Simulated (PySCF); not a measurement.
Isomers of C8H7N, one GFN2-xTB conformer each. Single-point energies are computed at PBE0/pcSseg-1 (PySCF, gas phase, no added dispersion term), electronic only.

```
           SMILES  GFN2-xTB relative energy (kJ/mol)
   Cc1cccc(C#N)c1                              120.7
   C#Cc1cccc(N)c1                              215.7
 c1ccc2[nH]ccc2c1                                0.0
C=C1C=C/C1=C/CC#N                              393.0
   C=C=C=Cn1cccc1                              268.7
     N#CCc1ccccc1                              136.5
```

Conformers: `[CH2:1]=[C:2]1[CH:3]=[CH:4]/[C:5]1=[CH:6]/[CH2:7][C:8]#[N:9]` with C5–C6–C7–C8 114°; `[CH2:1]=[C:2]=[C:3]=[CH:4][n:5]1[cH:6][cH:7][cH:8][cH:9]1` with C3–C4–N5–C6 180°; `[N:1]#[C:2][CH2:3][c:4]1[cH:5][cH:6][cH:7][cH:8][cH:9]1` with C2–C3–C4–C5 -89°.

What does PBE0/pcSseg-1 give for the same structures?

| SMILES | PBE0/pcSseg-1 E (Eh) | PBE0/pcSseg-1 (kJ/mol) | GFN2-xTB (kJ/mol) | point group |
| --- | --- | --- | --- | --- |
| c1ccc2[nH]ccc2c1 | -363.34783 | 0.0 | 0.0 | Cs |
| Cc1cccc(C#N)c1 | -363.32715 | 54.3 | 120.7 | – |
| N#CCc1ccccc1 | -363.32003 | 73.0 | 136.5 | Cs |
| C#Cc1cccc(N)c1 | -363.27262 | 197.5 | 215.7 | near Cs |
| C=C=C=Cn1cccc1 | -363.22620 | 319.3 | 268.7 | Cs |
| C=C1C=C/C1=C/CC#N | -363.21537 | 347.8 | 393.0 | C1 |

Both levels put the same isomer lowest; measured from each level's own lowest isomer, the values differ by up to 66.4 kJ/mol (Cc1cccc(C#N)c1: 120.7 against 54.3). As drawn, the lowest has an aromatic ring and an N–H bond, which the highest lacks; the highest has a four-membered ring, a C≡N group and a C=C bond outside aromatic rings, which the lowest lacks.

Which frontier levels, dipoles and rotational constants go with these structures?

```csv
SMILES,"HOMO (eV, PBE0/pcSseg-1)",LUMO (eV),dipole (D),"A, B, C (MHz)"
c1ccc2[nH]ccc2c1,-6.00,-0.30,2.23,"3928, 1664, 1169"
Cc1cccc(C#N)c1,-7.64,-1.52,4.95,"3347, 1219, 898.6"
N#CCc1ccccc1,-7.64,-0.67,3.97,"3851, 1072, 976.0"
C#Cc1cccc(N)c1,-6.07,-0.81,2.27,"3421, 1221, 900.3"
C=C=C=Cn1cccc1,-6.24,-1.70,0.62,"6008, 828.7, 728.3"
C=C1C=C/C1=C/CC#N,-7.08,-1.28,4.38,"3540, 942.5, 819.5"
```

Time and hardware: 6 timed runs behind this (PBE0/pcSseg-1 NMR shielding; inputs of 16 atoms) took 21 to 83 s of wall time each (median 31 s), on one thread of Arm Neoverse V1 or Intel Xeon at 2.5 GHz (where recorded). Some hosts were shared, so the times are rough.
